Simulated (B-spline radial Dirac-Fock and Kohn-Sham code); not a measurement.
The computed values come from a radial finite-basis atomic code: Dirac-Fock energy differences between relaxed states, corrected for Breit and QED terms. Free atoms and ions in their tabulated ground configurations, energies from the vacuum level.

Q: Order these levels by binding energy, lowest first.
A. Sg⁵⁺ 3p3/2
B. Mc 3p3/2
C. Es⁺ 3p1/2
D. Sg⁴⁺ 3p1/2
E. Db⁴⁺ 3d5/2
F. Md⁶⁺ 3s

A: E (5201.9 eV), A (6424.0 eV), C (6578.2 eV), F (7549.7 eV), B (7989.9 eV), D (8301.4 eV).
